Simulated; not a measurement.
Results of a calculation; reference values are marked as such.
Ionisation of Hs, [Rn] 5f14 6d6 7s2, to Hs+, [Rn] 5f14 6d5 7s2, under several functionals. Dirac Kohn-Sham, spin-unpolarised, spherical densities, point nucleus; open shells fill j = l - 1/2 first; a radial shooting solver on a logarithmic mesh with Libxc functionals.

\begin{tabular}{lrrrrrr}
functional & E(Hs) (hartree) & Exc (hartree) & IE (eV) & -e(HOMO) (eV) & <r> HOMO (bohr) & IE error (eV) \\ \hline
exchange-only B88 & -42960.7237 & -650.4192 & 7.406 & 3.249 & 2.250 & -0.194 \\
PBE & -42964.9941 & -654.7345 & 8.358 & 4.122 & 2.213 & +0.758 \\
AM05 & -42945.4671 & -635.0426 & 8.362 & 4.109 & 2.205 & +0.762 \\
BLYP & -42966.7537 & -656.4961 & 8.220 & 3.990 & 2.224 & +0.620 \\
\end{tabular}

NIST Atomic Spectra Database: 7.6 eV (semi-empirical). Closest: exchange-only B88. The Delta-SCF values span 0.96 eV, the total energies 21.29 hartree. The highest occupied level is 6d5/2. Spin polarisation and multiplet splitting are left out, so open shells lie too high by an amount that depends on their filling.

Beside tabulated values, note that spin-unpolarised runs miss the spin-polarisation part of the exchange energy of open shells.

Timing: 8 timed runs behind this needed 0.23 to 0.24 s of wall time each (median 0.24 s), on one thread (processor not recorded).
